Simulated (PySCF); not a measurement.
Si(H)2(OH)(SeH) (H4OSeSi), SMILES O[SiH2][SeH]. Atoms are numbered in the order given.

```xyz
7

Si    -1.1860     0.0144     0.3692
O     -1.4229     1.6234     0.7157
Se     0.9153    -0.4190    -0.3738
H     -1.4742    -0.7055     1.6311
H     -2.0447    -0.4740    -0.7457
H     -1.1552     2.2533     0.0377
H      1.5399    -0.0166     0.8911
```

Geometry optimised at ωB97X-D3(BJ)/def2-SVP. The values are those of a single conformer.

The numbers are results of CAM-B3LYP/def2-TZVPD (PySCF), not measurements.

ESP charges are fitted to the potential on shells at 1.4 to 2.0 van der Waals radii. Atomic charges (e):

| atom | meta-Löwdin | ESP fit | IAO |
|---|---|---|---|
| Si1 | 0.81 | 0.32 | 0.92 |
| O2 | -0.75 | -0.56 | -0.81 |
| Se3 | -0.24 | -0.27 | -0.25 |
| H4 | -0.11 | -0.02 | -0.14 |
| H5 | -0.12 | -0.01 | -0.16 |
| H6 | 0.35 | 0.39 | 0.37 |
| H7 | 0.07 | 0.15 | 0.06 |
